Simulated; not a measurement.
Born–Oppenheimer molecular dynamics of CH$_{3}$Cl$_{2}$FOSi (9 atoms, charge 0, multiplicity 1). It starts from a rough guess of a transition structure, not a stationary point.

Theory: UHF/6-31G.

- ensemble: NVE (velocity Verlet)
- time step: 0.5 fs
- steps asked: 150
- starting velocities drawn for: 600 K
- seed: 424734

First frame:

```xyz
9
Properties=species:S:1:pos:R:3
Si -0.167 0.930 -0.458
F 1.694 0.362 -0.019
O -0.894 -0.428 -0.749
C -0.230 -1.097 0.366
H 1.058 -0.587 0.415
Cl -0.603 1.956 1.183
Cl 0.161 2.036 -2.069
H -0.849 -1.027 1.256
H -0.172 -2.146 0.074
```

Problem. How far do the bonds stretch over the last three quarters of this one trajectory? (Pairs bonded in most of those frames.)

Solution. 
```
   bond  mean (Å)  spread (Å)  shortest  longest
 Si1–F2     1.698       0.171      1.46     1.95
 Si1–O3     1.694       0.055      1.61     1.81
Si1–Cl6     2.186       0.088      2.05     2.30
Si1–Cl7     2.351       0.093      2.15     2.45
  O3–C4     1.529       0.042      1.46     1.60
  C4–H5     1.159       0.154      0.90     1.40
  C4–H8     1.086       0.058      0.99     1.19
  C4–H9     1.090       0.039      1.01     1.17
```

Pairs bonded in part of these frames only: C4–H5 85 %.

Mean temperature of the second half: 3424 K. The conserved energy stayed within 3.1 meV per atom of its start (net change -0.49 meV per atom), so there is no drift, though single steps change it by up to 26 meV in the whole system, a sign of fast motions only just resolved. The kinetic energy rose, since the run started high on the potential surface and went downhill. A run of 0.075 ps of so small a system gives no equilibrium averages. The orbitals were unrestricted but ended closed-shell. Limits of this set-up: no polarisation functions.

The run took 7.3 min on 1 thread of Arm Neoverse V1, with other jobs on the host, peak memory 0.21 GiB.
